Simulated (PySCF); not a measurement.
Simulated Si 2p region for `C=CO[SiH2]O`, binding energy against the vacuum level.

Every computed line was given a Gaussian of 0.7 eV full width at half maximum and an area set by the number of equivalent atoms (split 2:1 within a doublet); the highest printed point is 100. The calculation used delta-SCF UKS SCAN, pcX-2 on the ionised atom, pcseg-1 elsewhere, spin-free X2C in PySCF.

binding energy (eV), intensity and a bar:
```
    106.9          1 
    107.0          2 
    107.1          4 #
    107.2          8 ##
    107.3         17 #####
    107.4         29 #########
    107.5         46 ##############
    107.6         66 ####################
    107.7         84 #########################
    107.8         96 #############################
    107.9        100 ##############################
    108.0         96 #############################
    108.1         88 ##########################
    108.2         78 #######################
    108.3         70 #####################
    108.4         63 ###################
    108.5         56 #################
    108.6         48 ##############
    108.7         38 ###########
    108.8         27 ########
    108.9         18 #####
    109.0         10 ###
    109.1          5 ##
    109.2          3 #
    109.3          1 
    109.4          0 
    109.5          0
```

Task: How many maxima does the curve show, and how many computed lines lie under it?

Result: The curve has 1 maximum (at 107.9 eV). Under it lie 2 lines from 1 inequivalent silicon site, drawn as a 2p3/2, 2p1/2 pair. At this width some lines have no maximum of their own.

Task: Decompose the envelope and assign each component. Numbering: `[CH2:1]=[CH:2][O:3][SiH2:4][OH:5]`.

Result: 
| position (eV) | relative area | line | atoms | environment |
| --- | --- | --- | --- | --- |
| 107.85 | 0.67 | Si 2p3/2 | Si4 | oxygen-bound silicon |
| 108.48 | 0.33 | Si 2p1/2 | Si4 | oxygen-bound silicon |

Task: What are the centre and the root-mean-square width of the whole band?

Result: The area-weighted mean of the lines is 108.06 eV. Their own spread about it is 0.30 eV (rms) and each Gaussian has σ = 0.7/2.355 = 0.30 eV; the variances add, which gives 0.42 eV.

No satellites, vibrations or lifetime broadening are included. The 2p values aren't plain energy differences: one relaxed spin-free 2p hole is combined with a matrix within the shell (ground-state 2p orbital-energy differences and spin–orbit coupling). 2p3/2, the mean of its two sublevels, lies a third of the splitting below the shell's mean and 2p1/2 two thirds above it; the statistical areas are 2:1. 2p1/2 minus 2p3/2 (ligand field included): Si 0.63 eV. One conformer (not necessarily the lowest) at the GFN2-xTB geometry, without solvent, vibrations or thermal averaging.

Shape of the structure used: `[CH2:1]=[CH:2][O:3][SiH2:4][OH:5]`: C1–C2–O3–Si4 0°, C2–O3–Si4–O5 -60°, H–O5–Si4–O3 -175°.

Cost: the PySCF run behind this (11 atoms in its input) took 31 s (wall time) on one thread (processor not recorded).
